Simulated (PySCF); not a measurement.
Geometry:
```csv
atom,x (Å),y (Å),z (Å)
Al1,0.290,1.338,-0.413
H2,-0.907,2.374,-0.343
H3,1.766,1.642,-0.902
C4,0.409,0.381,1.432
C5,0.719,0.607,2.597
Al6,-0.254,-1.319,0.409
H7,-1.726,-1.639,0.898
H8,0.959,-2.336,0.329
C9,-0.386,-0.349,-1.434
C10,-0.724,-0.658,-2.572
H11,0.989,0.806,3.622
H12,-1.019,-0.930,-3.573
```

One conformer, gas phase, rapidly exchanging positions averaged, no relativistic terms. NMR shieldings at B3LYP/pcSseg-1 (pcSseg-2 on Al)/GIAO; PBE0-D3(BJ)/def2-SVP structure; PySCF 2.14.

Shifts are taken against calculated references (same method and geometry level): ¹³C (σ = 179.24 ppm) and ¹H (σ = 31.38 ppm) against TMS; ²⁷Al (σ = 571.15 ppm) against [Al(H2O)6]3+.

```csv
atoms,nucleus,count,δ (ppm)
C5/C10,¹³C,2,?
Al1/Al6,²⁷Al,2,?
H11/H12,¹H,2,3.24
H2/H3/H7/H8,¹H,4,4.63
C4/C9,¹³C,2,87.3
```

Estimate the values marked ?.

Results:


- C5/C10: 139.8 ppm, carbon bonded to C, H
- Al1/Al6: 129.7 ppm, aluminium bonded to 2 C, 2 H

Hydrides on Al or Ga are broadened by the quadrupolar metal nucleus. Shifts are as computed, not scaled to solution data. Of 1211 compounds with measured shifts, 218 miss one by over three times the rms of a fit or turn the order of signals round; such compounds aren't used in these exercises.

The B3LYP/pcSseg-1 Al:pcSseg-2 NMR shielding run behind this (12 atoms in its input) needed 17 s on one thread of Arm Neoverse V2, with a peak memory of 1 GiB. The host was shared with other jobs.
